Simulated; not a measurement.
Reaction (cleavage of the B–Si bond): `B[SiH](N)F` + `NCS` → `BNCS` + `N[SiH2]F`

Calculated with an electronic-structure code (gas phase, PBE0-D4/def2-TZVP geometries, no zero-point term in ΔE). CCSD(T)/CBS adds triple-zeta CCSD(T) − MP2 to the extrapolated MP2 energy (def2 sets, frozen cores). DFT in def2-TZVPP. Each species was taken in one conformer, which may not be the lowest.

CCSD(T)/CBS gives -44.8 kcal/mol.

Question: Another level gave -45.4 kcal/mol. Which?
A. MP2/def2-TZVPP
B. PBE0-D4/def2-TZVPP
C. revPBE/def2-TZVPP
D. r2SCAN-D4/def2-TZVPP

Answer: D. r2SCAN-D4 -45.4, PBE0-D4 -44.3, MP2/def2-TZVPP -47.3, revPBE -42.9 kcal/mol.

Largest T1 diagnostic among the species: 0.013.

In def2-TZVPP, CCSD(T) changes the Hartree–Fock value by −1.4 kcal/mol (the triples alone add −0.6 kcal/mol) and MP2 changes it by −3.3 kcal/mol. At CCSD(T), def2-SVP lies −5.0 kcal/mol from the extrapolated value and def2-TZVPP −0.7 kcal/mol. Leaving LDA and LC-ωPBE aside and taking each functional with its dispersion term where it has one, the values, not all of them listed here, spread over 3.2 kcal/mol, from CAM-B3LYP-D4 to revPBE-D4. LDA lies −3.9 kcal/mol from PBE without D4.

CCSD(T)/CBS has its own doubt, a few kJ/mol and more with outer-core shells, so smaller differences from it don't rank the levels.

Wall-clock times of runs on species here (7 to 10 atoms): revPBE-D4/def2-TZVPP single point (4 runs), 1.3 to 3 s each; PBE0-D4/def2-TZVP vibrational analysis (4 runs), 43 s to 2.9 min each. They ran on 2 threads of various Arm Neoverse and Intel Xeon processors (where recorded). Some hosts were shared, and the program was a development build.
